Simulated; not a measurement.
Q: The mean radii <r> (bohr) of the occupied orbitals of an atom or ion are listed with their occupations. Method: scalar-relativistic Kohn-Sham, LDA (Slater exchange, Perdew-Wang correlation), spin-polarised, spherical densities, finite nucleus; Fermi nuclear charge, rms radius of each element as measured or else 0.836 A^(1/3) + 0.57 fm; computed with a radial shooting solver on a logarithmic mesh with Libxc functionals.

orbital  occ.      <r>
1s          2  0.01434
2s          2  0.06025
2p          6  0.05564
3s          2   0.1554
3p          6   0.1588
3d         10   0.1443
4s          2   0.3380
4p          6   0.3628
4d         10   0.3775
4f         14   0.3788
5s          2   0.7139
5p          6   0.8045
5d         10   0.9609
6s          2    1.593
6p          6    1.956
7s          2    3.906

Name the element and its charge. Open shells, if any, are filled with parallel spins first.

A: Z = 89, actinium, charge +1: Ac+ in [Rn] 7s2. The 1s radius gives Z: for a bare nucleus <r> = (2 gamma + 1)/(2Z) with gamma = sqrt(1 - (Z/c)^2), 0.01416 bohr for Z = 89, and screening makes it slightly larger (0.01434 here). The occupations add up to 88, and the charge is Z minus that.

The run behind this took 0.31 s of wall time on one thread (processor not recorded).
